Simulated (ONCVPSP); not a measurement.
**Pseudopotential generation for ytterbium: ONCV, PBE, scalar-relativistic.**

ytterbium, optimised norm-conserving Vanderbilt (ONCV), made with ONCVPSP 4.0.1 (PBE, scalar-relativistic). Core [Kr] 4d10, reference 4f14 5s2 5p6 6s2. Waves: 5s+6s: rc 1.90 bohr, ncon 3, nbas 6, qcut 6.5 1/bohr, 2 projectors; 5p: rc 1.65 bohr, ncon 4, nbas 9, qcut 5.5 1/bohr, 3 projectors, debl 0.7 Ha; d scattering state at 0.04 Ha: rc 1.50 bohr, ncon 4, nbas 7, qcut 5.6 1/bohr, 2 projectors, debl 2.1 Ha; 4f: rc 0.85 bohr, ncon 3, nbas 8, qcut 23.2 1/bohr, 2 projectors, debl 3.1 Ha. Local part: polynomial inside 0.70 bohr (lpopt 5, dvloc0 6 Ha). Core correction: none.

All-electron outer shells of the reference configuration (PBE, scalar-relativistic, ld1.x):

```tsv
shell	level (eV)	outermost node (bohr)	outermost maximum (bohr)
5s	-54.92	0.58	1.07
5p	-27.42	0.62	1.24
6s	-3.92	1.47	3.28
4f	-3.01	–	0.49
```

(1) Is a potential produced?

## Answers

(1) No. ONCVPSP 4.0.1 stopped with "sratom123: lschfb convergence ERROR n,l,iter= 4 3 2": the all-electron bound-state solver failed for one shell.

Run time: the ONCVPSP run behind this lasted 0.02 s of wall time on one thread (processor not recorded).
